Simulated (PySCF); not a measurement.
Bonds: Si1-C4, Si1-C8, C8-C9, C9-C10, C10-C11. Si1 carries H2, H3; C4 carries H5, H6, H7; C8 carries H12, H13; C9 carries H14, H15; C10 carries H16, H17; C11 carries H18, H19, H20.

[PySCF 2.14.0 with density-fitted response routines: shieldings: GIAO PBE0/pcSseg-1; geometry from PBE0-D3(BJ)/def2-SVP; equivalent nuclei averaged; gas phase; non-relativistic; one conformer]

Referencing at the same level of theory: TMS for 13C and 1H and 29Si.

```
      atoms  nucleus  count  Hirshfeld charge  δ (ppm)
    H12/H13       1H      2              0.04     0.48
        C10      13C      1             -0.06     27.7
      H2/H3       1H      2             -0.09     4.02
H18/H19/H20       1H      3              0.04     0.95
        C11      13C      1             -0.12     13.5
    H16/H17       1H      2              0.03     1.33
         C9      13C      1             -0.06     28.5
        Si1     29Si      1              0.34        ?
   H5/H6/H7       1H      3              0.04        ?
    H14/H15       1H      2              0.03        ?
         C8      13C      1             -0.16        ?
         C4      13C      1             -0.21     -6.5
```

Estimate the values marked ?.

Answers


- C8: 11.4 ppm, carbon bonded to C, Si, 2 H
- H14/H15: 1.26 ppm, hydrogen on a carbon bonded to 2 C
- H5/H6/H7: 0.18 ppm, hydrogen on a carbon bonded to Si
- Si1: -32.9 ppm, silicon bonded to 2 C, 2 H

Shifts are as computed. Against solution values, carbons near 30 ppm lie about +2 ppm off and those near 130 ppm about +5 ppm. Of 1309 compounds with measured shifts, 239 miss one by over three times the rms of a fit or turn the order of signals round; such compounds aren't used in these exercises.

The PBE0/pcSseg-1 NMR shielding run behind this (20 atoms in its input) took 71 s on one thread of AMD EPYC, with a peak memory of 1.1 GiB. The host was shared, so the time is rough.
